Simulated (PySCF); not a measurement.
**NMR parameters of Hf(C5H4Cl)Cl3**

Hf(C5H4Cl)Cl3, C5H4Cl4Hf, point group C1.

Bonds: Hf1-C2 2.511 Å, Hf1-C4 2.507 Å, Hf1-C5 2.490 Å, Hf1-C6 2.491 Å, Hf1-C7 2.507 Å, Hf1-Cl12 2.353 Å, Hf1-Cl13 2.350 Å, Hf1-Cl14 2.352 Å, C2-Cl3 1.714 Å, C2-C4 1.416 Å, C2-C7 1.417 Å, C4-C5 1.416 Å, C5-C6 1.417 Å, C6-C7 1.416 Å. C4 carries H8; C5 carries H9; C6 carries H10; C7 carries H11.

GIAO calculations in PySCF 2.14 on the PBE0-D3(BJ)/def2-SVP structure: isolated species, scalar relativity only through the core potential, equivalent atoms averaged; basis pcSseg-1 (def2-TZVP on Hf).

Problem. Give the isotropic shieldings (ppm) with B3LYP, PBE0.

Solution. 
| atoms | environment | B3LYP | PBE0 |
| --- | --- | --- | --- |
| Cl12/Cl13/Cl14 | chlorine bonded to Hf | 537 | 562 |
| Cl3 | chlorine bonded to C | 727 | 744 |
| C2 | carbon bonded to 2 C, Cl, Hf | 48.9 | 56.1 |
| C4/C7 | carbon bonded to 2 C, Hf, H | 58.3 | 64.6 |
| C5/C6 | carbon bonded to 2 C, Hf, H | 61.5 | 67.4 |
| H8/H11 | hydrogen on a carbon bonded to 2 C, Hf | 24.86 | 24.63 |
| H9/H10 | hydrogen on a carbon bonded to 2 C, Hf | 25.05 | 24.82 |
| HOMO–LUMO gap (eV) | – | 5.52 | 5.95 |

Problem. And the chemical shifts, against references computed in the same way?

Solution. 
| atoms | nucleus, reference | B3LYP | PBE0 |
| --- | --- | --- | --- |
| Cl12/Cl13/Cl14 | 35Cl, HCl | 393 | 382 |
| Cl3 | 35Cl, HCl | 204 | 200 |
| C2 | 13C, TMS | 130.3 | 128.3 |
| C4/C7 | 13C, TMS | 120.9 | 119.8 |
| C5/C6 | 13C, TMS | 117.7 | 117.0 |
| H8/H11 | 1H, TMS | 6.52 | 6.63 |
| H9/H10 | 1H, TMS | 6.33 | 6.44 |

Problem. Which part of the shielding of Cl12/Cl13/Cl14 depends on the functional?

Solution. Diamagnetic: B3LYP 1149, PBE0 1149 ppm; paramagnetic: B3LYP -612, PBE0 -587 ppm. The diamagnetic part, set mainly by inner electrons, hardly moves; the paramagnetic part goes with low-lying magnetically allowed excitations and carries the spread.

Hf is described by an effective core potential, so it has no shielding of its own here; spin–orbit effects on the atoms bonded to it, which can be large, are absent, and the values of these neighbours are rough. The averaged Cl atoms aren't alike in the static structure (σ from 507 to 552 ppm); the average presumes fast exchange among these sites.

Wall-clock times with 14 atoms in the input: B3LYP/pcSseg-1 Hf:def2-TZVP NMR shielding, 56 s; PBE0/pcSseg-1 Hf:def2-TZVP NMR shielding, 75 s. They ran on one thread of Arm Neoverse V1. The times give a sense of scale, and aren't a controlled comparison. The hosts were shared, so the times are rough.
